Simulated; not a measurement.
All-electron atom: Pu88+ in [He] 2s2 2p2. Calculated with a radial shooting solver on a logarithmic mesh with Libxc functionals: scalar-relativistic Kohn-Sham, r2SCAN, spin-polarised, spherical densities, finite nucleus; open shells are filled with parallel spins first (spin-orbit coupling, left out, can overturn this in heavy ions); meta-GGA in the generalised Kohn-Sham scheme; Fermi nuclear charge, rms radius 5.8948 fm.

Unscreened Slater integrals over Kohn-Sham orbitals (hartree). They are taken over the spin-up orbitals.

| integral | value |
|---|---|
| F0(2p,2p) | 18.209 |
| F2(2p,2p) | 8.5789 |
| F0(2p,2s) | 17.319 |
| G1(2p,2s) | 10.053 |
| F0(2p,1s) | 24.900 |
| G1(2p,1s) | 4.7920 |
| F0(2s,2s) | 16.807 |
| F0(2s,1s) | 24.091 |
| G0(2s,1s) | 2.6729 |
| F0(1s,1s) | 72.934 |

Derived for the open shells (J is the average intra-shell exchange parameter used in DFT+U). 2p: J = F2/5 = 1.716 hartree.

The calculation behind this took 0.06 s of wall time on one thread (processor not recorded).
